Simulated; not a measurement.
Species: Ac+. Configuration: [Rn] 7s2.

Method: scalar-relativistic Kohn-Sham, PBE, spin-unpolarised, spherical densities, point nucleus; computed with a radial shooting solver on a logarithmic mesh with Libxc functionals.

Energy parts (hartree):
total: -25703.6893
kinetic: 29867.6070
electron-nucleus: -64739.0834
Hartree: 9612.3644
exchange-correlation: -444.5773

Orbitals (lengths in bohr, moments of r in powers of bohr):
| orbital | occ. | eigenvalue (hartree) | <1/r> | <r^2> |
|---|---|---|---|---|
| 1s | 2 | -3937.023 | 116.0 | 0.0002867 |
| 2s | 2 | -727.0113 | 27.31 | 0.004304 |
| 2p | 6 | -610.2275 | 23.16 | 0.003791 |
| 3s | 2 | -181.4912 | 10.09 | 0.02758 |
| 3p | 6 | -148.8026 | 8.908 | 0.02926 |
| 3d | 10 | -119.0753 | 8.296 | 0.02431 |
| 4s | 2 | -45.29506 | 4.385 | 0.1286 |
| 4p | 6 | -34.60892 | 3.884 | 0.1492 |
| 4d | 10 | -23.38810 | 3.506 | 0.1639 |
| 4f | 14 | -11.31647 | 3.154 | 0.1688 |
| 5s | 2 | -9.92020 | 1.944 | 0.5696 |
| 5p | 6 | -6.69887 | 1.679 | 0.7266 |
| 5d | 10 | -3.20745 | 1.372 | 1.049 |
| 6s | 2 | -1.75173 | 0.8208 | 2.840 |
| 6p | 6 | -0.99308 | 0.6574 | 4.300 |
| 7s | 2 | -0.34067 | 0.3190 | 17.25 |

The highest occupied level is 7s at -9.270 eV. The density falls to 0.001 e/bohr^3 at r = 5.14 bohr. Summed over all electrons, <r^2> = 87.64 bohr^2, which gives a Langevin (diamagnetic) susceptibility term of -69.4 x 10^-6 cm^3/mol.

The run behind this took 0.23 s on one thread (processor not recorded).
